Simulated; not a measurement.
Question: The mean radii <r> (bohr) of the occupied orbitals of an atom or ion are listed with their occupations. All-electron calculation, non-relativistic Kohn-Sham, TPSS, spin-polarised, spherical densities, point nucleus; meta-GGA in the generalised Kohn-Sham scheme. Program: a radial shooting solver on a logarithmic mesh with Libxc functionals.

| orbital | occ. | <r> |
|---|---|---|
| 1s down | 1 | 0.01608 |
| 1s up | 1 | 0.01608 |
| 2s up | 1 | 0.06694 |
| 2s down | 1 | 0.06691 |
| 2p up | 3 | 0.05644 |
| 2p down | 3 | 0.05640 |
| 3s up | 1 | 0.1606 |
| 3s down | 1 | 0.1608 |
| 3p up | 3 | 0.1517 |
| 3p down | 3 | 0.1519 |
| 3d up | 5 | 0.1306 |
| 3d down | 2 | 0.1308 |

Name the element and its charge. Open shells, if any, are filled with parallel spins first.

Answer: Z = 94, plutonium, charge +69: Pu69+ in [Ar] 3d7. The 1s radius gives Z: for a bare nucleus <r> = 1.5/Z, 0.01596 bohr for Z = 94, and screening makes it slightly larger (0.01608 here). The occupations add up to 25, and the charge is Z minus that.

Timing: the calculation behind this needed 0.1 s of wall time on one thread (processor not recorded).
